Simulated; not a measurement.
PBE against B3LYP (VWN5) for HfH2(OH)2, multiplicity 1. Each level is taken at its own relaxed geometries (where no basis is named, def2-TZVP with def2 ECPs; DFT functionals carry a dispersion term only where D3 is named).

The structure compared is the lowest at B3LYP (VWN5) among those that both levels reach and that pass the checks made (modes over 15 cm⁻¹, clear bonding, no singlet with degenerate open orbitals and, where defined, T1 under 0.022 for singlets or 0.03 for open shells and <S²> within 0.1 of the pure value). Its geometry at B3LYP (VWN5):

```xyz
7

Hf     0.3252     0.0000     0.3153
H      0.0409     0.0000     2.1614
H      2.1621     0.0000    -0.0232
O     -0.3855     1.6440    -0.3745
H     -0.8786     2.3079    -0.8522
O     -0.3855    -1.6440    -0.3745
H     -0.8786    -2.3079    -0.8522
```
Charge 0, spin multiplicity 1.

```json
[
 {"quantity": "mean Hf–H bond (Å)", "PBE": "1.872", "B3LYP (VWN5)": "1.868", "PBE − B3LYP (VWN5)": "+0.004"},
 {"quantity": "mean O–H bond (Å)", "PBE": "0.963", "B3LYP (VWN5)": "0.955", "PBE − B3LYP (VWN5)": "+0.008"},
 {"quantity": "mean O–Hf bond (Å)", "PBE": "1.919", "B3LYP (VWN5)": "1.919", "PBE − B3LYP (VWN5)": "-0.001"},
 {"quantity": "highest mode (cm⁻¹)", "PBE": "3856", "B3LYP (VWN5)": "3950", "PBE − B3LYP (VWN5)": "-94"},
 {"quantity": "harmonic zero-point energy (kcal/mol)", "PBE": "22.31", "B3LYP (VWN5)": "22.93", "PBE − B3LYP (VWN5)": "-0.61"}
]
```

The ab initio and DFT runs are restricted. Only some starts were tried; other isomers or loose complexes may lie lower. Modes are matched by rank, not by symmetry. 

B3LYP (VWN5) is itself an approximate functional, so these are differences between two approximations. Differences are taken before rounding.
Like structures have the same bonds, angles within 12° and torsions within 30°; open shells and d-metal species must also agree within 0.045 Å and 12 % in the top mode, and such a diatomic may not be both longer by over 0.015 Å and stiffer by over 3 % at one level, to screen out the grossest mismatches of electronic state.
Spin–orbit coupling is left out, which matters for heavy atoms.
Bonds are judged by distance (1.2 times the sum of covalent radii, 1.32 for bridging hydrogen, 1.5 where pieces are held stiffly; atoms across a flat four-ring of two O, N, S or halogen bridges, and doubly bridged s-block atoms, are not joined).
